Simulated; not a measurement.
All-electron atom: the dubnium ion Db4+ in [Rn] 5f14 6d1. All-electron calculation, scalar-relativistic Kohn-Sham, exchange-only PBE, spin-polarised, spherical densities, finite nucleus; open shells are filled with parallel spins first (spin-orbit coupling, left out, can overturn this in heavy ions); Fermi nuclear charge, rms radius 5.96 fm (estimated from 0.836 A^(1/3) + 0.57 fm). Program: a radial shooting solver on a logarithmic mesh with Libxc functionals.

Radial electron density D(r) = 4 pi r^2 rho(r):

```
   r/bohr * D(r) (the largest magnitude, 214, reaches the edge; | marks zero)
0.0007551 |        *
0.0008721 |         *
 0.001015 |           *
 0.001182 |             *
 0.001376 |               *
 0.001602 |                  *
 0.001865 |                     *
 0.002171 |                        *
 0.002527 |                           *
 0.002919 |                              *
 0.003398 |                                 *
 0.003956 |                                    *
 0.004605 |                                      *
 0.005361 |                                       *
 0.006241 |                                        *
 0.007265 |                                        *
 0.008458 |                                      *
 0.009768 |                                     *
  0.01137 |                                   *
  0.01324 |                                  *
  0.01541 |                                   *
  0.01794 |                                     *
  0.02089 |                                         *
  0.02432 |                                              *
  0.02831 |                                                   *
  0.03269 |                                                      *
  0.03806 |                                                      *
  0.04431 |                                                  *
  0.05158 |                                             *
  0.06005 |                                           *
   0.0699 |                                            *
  0.08138 |                                                 *
  0.09474 |                                                     *
   0.1094 |                                                    *
   0.1274 |                                              *
   0.1483 |                                      *
   0.1726 |                                   *
    0.201 |                                      *
    0.234 |                                         *
   0.2724 |                                     *
   0.3171 |                            *
   0.3662 |                    *
   0.4263 |               *
   0.4963 |               *
   0.5777 |               *
   0.6726 |             *
    0.783 |          *
   0.9115 |       *
    1.061 |     *
    1.226 |   *
    1.427 |  *
    1.661 | *
    1.934 |*
    2.251 *
    2.621 *
    3.051 *
    3.552 *
    4.102 *
    4.775 *
    5.559 *
```

D(r) has 5 maxima, at r = 0.00634, 0.0346, 0.0994, 0.236, 0.546 bohr, and minima at 0.0138, 0.0615, 0.171, 0.466 bohr, inside which lie 1.79, 10.67, 30.35, 63.06 electrons.

The run behind this took 0.45 s of wall time on one thread (processor not recorded).
